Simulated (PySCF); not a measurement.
C4H10Ga, doublet, at a GFN2-xTB geometry (such geometries of metal compounds can be far from the true shape) (the spin is typed, not shown lowest). Base run: DF-B3LYP/pcseg-1 run with PySCF.

Input for PySCF:
```python
from pyscf import gto, scf, dft

mol = gto.M(
    atom='''
Ga    0.293401    0.508365    0.433225
C     1.390323   -1.335190    0.943781
C     1.022526   -2.394600   -0.087345
H     1.112111   -1.668032    1.949935
H     2.471009   -1.156296    0.941924
H     1.312804   -2.074541   -1.089802
H    -0.054580   -2.571023   -0.090450
H     1.519738   -3.345857    0.119332
C    -1.364309    0.318342   -1.007448
C    -2.019982    1.665252   -1.290342
H    -2.098235   -0.384389   -0.596145
H    -0.970666   -0.117303   -1.932933
H    -1.294526    2.367078   -1.706345
H    -2.423012    2.098142   -0.372720
H    -2.841432    1.570080   -2.004652
''',
    basis='pcseg-1',
    charge=0,
    spin=1,
    verbose=4,
)

mf = dft.UKS(mol)
mf.xc = 'b3lyp'
mf = mf.density_fit(auxbasis='def2-universal-jkfit')
mf.kernel()
mf.analyze()
```

Variants of this job, named by their change:

```tsv
change	ΔE vs base (kcal/mol)	<S^2>	SCF cycles	dipole (D)
base	0.000	0.754	11	0.31
charge = 1; multiplicity = 1	159.9	0.000	11	-
charge = -1; multiplicity = 1	-15.51	0.000	10	-
charge = 2; multiplicity = 2; reference = restricted open-shell	(withheld)	0.750	13	-
charge = 2; multiplicity = 2	482.3	0.764	12	-
charge = 0; multiplicity = 6; reference = restricted open-shell	(withheld)	8.750	14	(withheld)
charge = 0; multiplicity = 4	77.5	3.759	11	2.71
charge = 0; multiplicity = 6	252.0	8.755	13	2.70
reference = restricted open-shell	0.494	0.750	10	0.31
charge = 1; multiplicity = 3	189.4	2.011	11	-
```

**Question.** Some entries are withheld; supply them.

**Answer.** 
- charge = 2; multiplicity = 2; reference = restricted open-shell, ΔE vs base (kcal/mol): 483.3
- charge = 0; multiplicity = 6; reference = restricted open-shell, ΔE vs base (kcal/mol): 253.4
- charge = 0; multiplicity = 6; reference = restricted open-shell, dipole (D): 2.69

Open shells are given as the SCF converged; they aren't shown to be the lowest states, and a large step between rows can be another state.

All states are at the same geometry, so the differences are vertical. Another spin state of an ion may lie lower. Anions depend strongly on diffuse functions, and one that lies above the neutral species isn't bound at this level. A row whose <S^2> is well above S(S+1) is a mixture of spin states.
